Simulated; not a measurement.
A set of 12 reactions (hydrogenolysis), with CCSD(T)/CBS values in kJ/mol:

```json
{"reaction": "`C=C(F)Br` + H₂ → `C=CBr` + H–F", "ΔE": "-106.7"}
{"reaction": "`C#CBO` + H₂ → `BC#C` + H₂O", "ΔE": "118.8"}
{"reaction": "`NC(=O)S` + H₂ → `NC=O` + H₂S", "ΔE": "-46.5"}
{"reaction": "`CCCCCCCS` + H₂ → `CCCCS` + `CCC`", "ΔE": "-62.7"}
{"reaction": "`FB(F)O[SiH3]` + H₂ → `FBO[SiH3]` + H–F", "ΔE": "115.2"}
{"reaction": "`[OH][InH][ZnH]` + H₂ → `[OH][InH2]` + `[ZnH2]`", "ΔE": "59.3"}
{"reaction": "`CO[SiH2][SiH2]N` + H₂ → `CO[SiH2][SiH3]` + NH₃", "ΔE": "14.6"}
{"reaction": "`O=C(/C=C(\\O)c1ccccc1)C(F)(F)F` + H₂ → `O=C(/C=C/O)C(F)(F)F` + `c1ccccc1`", "ΔE": "-44.0"}
{"reaction": "`C[Si](O)(S)Cl` + H₂ → `C[SiH](S)Cl` + H₂O", "ΔE": "90.6"}
{"reaction": "`[CH3][In]([F])[SeH]` + H₂ → `[F][InH][SeH]` + CH₄", "ΔE": "-31.3"}
{"reaction": "`BBCCCl` + H₂ → `BBC` + `CCl`", "ΔE": "-54.8"}
{"reaction": "`C[S][Al]([F])[SiH3]` + H₂ → `C[S][AlH][F]` + SiH₄", "ΔE": "-10.5"}
```

Gas-phase electronic energies from the program, PBE0-D4/def2-TZVP geometries. CBS: MP2 limit from def2 TZ/QZ plus the TZ coupled-cluster correction, frozen cores. This one scheme is used for every species. Double bonds are as drawn, so ΔE can hold a change between cis and trans. DFT in def2-TZVPP. def2 core potentials past Kr. For Br, In, Se outer-core shells are correlated without core-valence functions, which leaves a few kJ/mol of doubt a bond. Scalar relativity is left out up to krypton. Each species was taken in one conformer, which may not be the lowest.

Q: Give the mean, mean absolute and largest difference (level minus CCSD(T)/CBS, kJ/mol) for: PBE0-D4, ωB97M-V, B2PLYP, PBE, r2SCAN, PBE0, HF/def2-TZVPP, SCS-MP2/def2-TZVPP, CCSD/def2-TZVPP, CCSD(T)/def2-TZVPP, MP2/def2-QZVPP, HF/CBS(def2), MP2/CBS(def2), CCSD/CBS(def2). (Best estimate.)

A: the program gave:
```
             level   mean  mean absolute  largest
           PBE0-D4    0.4            4.4     13.2
           ωB97M-V   -0.2            5.6     15.3
            B2PLYP   -3.6            6.5    -13.7
               PBE   -0.7            7.6     22.6
            r2SCAN    3.3            7.5     23.6
              PBE0   -4.5            7.1    -14.2
     HF/def2-TZVPP  -20.1           21.5    -44.2
SCS-MP2/def2-TZVPP   -1.2            3.3    -11.0
   CCSD/def2-TZVPP   -5.7            6.1    -12.6
CCSD(T)/def2-TZVPP   -1.0            2.9    -10.5
    MP2/def2-QZVPP    4.1            4.9     10.6
      HF/CBS(def2)  -20.3           21.7    -44.6
     MP2/CBS(def2)    4.6            5.5     10.2
    CCSD/CBS(def2)   -4.7            4.7    -10.3
```

The largest T1 diagnostic in the set is 0.017, for `[OH][InH][ZnH]` (customary mark 0.02).

CCSD(T)/CBS is a level of theory with its own doubt, and the functionals carry their triple-zeta basis error, so these figures describe this set and don't rank the functionals.

Wall times of runs on species here (2 to 24 atoms): PBE0-D4/def2-TZVPP single point (35 runs), 0.05 to 9 s each on 2 to 11 threads, plus one NVIDIA H100 GPU for 3 of the runs; CCSD(T)/def2-QZVPP single point (12 runs), 0.15 to 28 s each on 2 threads, plus one NVIDIA H100 GPU for 4 of the runs; MP2/def2-QZVPP single point (20 runs), 6 s to 19 min each on 2 to 11 threads, plus one NVIDIA H100 GPU for 3 of the runs; PBE0-D4/def2-TZVP vibrational analysis (26 runs), 0.15 s to 4.7 min each on 2 to 4 threads, plus one NVIDIA H100 GPU for one of the runs. They ran on various AMD EPYC, Arm Neoverse and Intel Xeon processors (where recorded). Some hosts and some GPUs were shared with other jobs. The program was a development build.
